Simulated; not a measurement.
Cm26+, configuration [Xe] 4f14 5d2.

All-electron calculation, scalar-relativistic Kohn-Sham, r2SCAN, spin-polarised, spherical densities, finite nucleus; open shells are filled with parallel spins first (spin-orbit coupling, left out, can overturn this in heavy ions); meta-GGA in the generalised Kohn-Sham scheme; Fermi nuclear charge, rms radius 5.8153 fm. Program: a radial shooting solver on a logarithmic mesh with Libxc functionals.

Energy parts (hartree):
| part | energy |
|---|---|
| total | -30939.0920 |
| kinetic | 37076.4470 |
| electron-nucleus | -77164.2364 |
| Hartree | 9631.9042 |
| exchange-correlation | -483.2067 |

Orbitals (lengths in bohr, moments of r in powers of bohr; r(90%) holds 90 % of the orbital's charge):
\begin{tabular}{lrrr}
orbital & occ. & eigenvalue (hartree) & r(90%) \\ \hline
1s up & 1 & -4759.930 & 0.0238 \\
1s down & 1 & -4759.931 & 0.0238 \\
2s up & 1 & -926.5648 & 0.0841 \\
2s down & 1 & -926.5288 & 0.0841 \\
2p up & 3 & -762.6567 & 0.0830 \\
2p down & 3 & -762.6261 & 0.0830 \\
3s up & 1 & -256.0412 & 0.204 \\
3s down & 1 & -256.0337 & 0.204 \\
3p up & 3 & -210.8265 & 0.215 \\
3p down & 3 & -210.8165 & 0.215 \\
3d up & 5 & -174.0483 & 0.203 \\
3d down & 5 & -174.0250 & 0.203 \\
4s up & 1 & -84.81684 & 0.425 \\
4s down & 1 & -84.78977 & 0.425 \\
4p up & 3 & -69.93594 & 0.463 \\
4p down & 3 & -69.91371 & 0.463 \\
4d up & 5 & -55.80027 & 0.488 \\
4d down & 5 & -55.77049 & 0.488 \\
4f up & 7 & -41.23868 & 0.492 \\
4f down & 7 & -41.20436 & 0.492 \\
5s up & 1 & -36.31771 & 0.820 \\
5s down & 1 & -36.17582 & 0.819 \\
5p up & 3 & -31.16603 & 0.900 \\
5p down & 3 & -30.99626 & 0.899 \\
5d up & 2 & -25.78964 & 0.987 \\
5d down & 0 & -25.59725 & 0.985 \\
\end{tabular}

The highest occupied level is 5d up at -701.77 eV. The spin density at the nucleus is -82.6 e/bohr^3 (1s -1.1, 2s -29.4, 3s 9.1, 4s 41.6, 5s -102.8). Summed over all electrons, <r^2> = 8.872 bohr^2, which gives a Langevin (diamagnetic) susceptibility term of -7.03 x 10^-6 cm^3/mol. The density falls to 0.001 e/bohr^3 at r = 1.54 bohr. The electron density at the nucleus is 9.646e+06 e/bohr^3 (large components only). Spin moment in Bohr magnetons: 2.

The calculation behind this took 0.26 s (wall time) on one thread (processor not recorded).
